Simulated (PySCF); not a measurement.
Choosing a molecule for a target property.

Each SMILES stands for a single optimised conformer of the isolated species, non-relativistic unless stated; the electronic structure was computed with PySCF and density fitting.

The conformers computed, where there is a choice (atom-mapped SMILES and torsion angles):
- `[CH3:1][Si@@H:2]([F:3])[CH2:4][C@@H:5]([F:6])[SiH2:7][OH:8]`: C1–Si2–C4–C5 -64°, Si2–C4–C5–F6 64°, C4–C5–Si7–O8 60°, H–O8–Si7–C5 178°
- `[CH3:1][C:2]#[C:3][P:4]([NH2:5])[C:6]([CH3:7])([CH3:8])[CH3:9]`: C3–P4–C6–C7 -177°, H–N5–P4–C3 18°, H–N5–P4–C3 -108°
- `[CH:1]1=[CH:2][CH2:3][CH2:4][C:5]([c:6]2[cH:7][cH:8][cH:9][o:10]2)=[CH:11]1`: C4–C5–C6–C7 0°
- `[CH3:1][S@@+:2]([CH2:3][F:4])[CH2:5][C:6]([F:7])([F:8])[F:9]`: C1–S2–C3–F4 50°, C1–S2–C5–C6 172°, S2–C5–C6–F7 -57°
- `[F:1][CH:2]([F:3])[O:4][CH2:5][CH:6]([SiH3:7])[SiH3:8]`: F1–C2–O4–C5 -88°, C2–O4–C5–C6 77°, O4–C5–C6–Si7 178°

Problem. Wanted: HOMO–LUMO gap between 8.5 eV and 9.3 eV (PBE0/pcSseg-1) and HOMO energy below -7.5 eV (PBE0/pcSseg-1), at GFN2-xTB geometries. Which candidate meets both?
A. `C[C@H]1CC(=O)c2ccccc21`
B. `FC(F)OCC([SiH3])[SiH3]`
C. `CC#CP(N)C(C)(C)C`
D. `C(C[S@@+](C)CF)(F)(F)F`
E. `C1=CCCC(c2ccco2)=C1`
F. `C[Si@@H](F)C[C@@H](F)[SiH2]O`

Solution. B. Computed values:
```
                     species  HOMO–LUMO gap  HOMO energy
         C1=CCCC(c2ccco2)=C1        4.25 eV     -5.56 eV
      C[C@H]1CC(=O)c2ccccc21        5.51 eV     -7.13 eV
            CC#CP(N)C(C)(C)C        6.59 eV     -6.34 eV
C[Si@@H](F)C[C@@H](F)[SiH2]O        7.96 eV     -7.84 eV
      FC(F)OCC([SiH3])[SiH3]        9.13 eV     -8.82 eV
      C(C[S@@+](C)CF)(F)(F)F        9.46 eV    -15.15 eV
```

Cost: 6 timed runs behind this (PBE0/pcSseg-1 NMR shielding; inputs of 16 to 23 atoms) needed 51 to 83 s of wall time each (median 61 s), on one thread of Arm Neoverse N1 or Intel Xeon Platinum 8488C (where recorded). Some hosts were shared with other jobs.
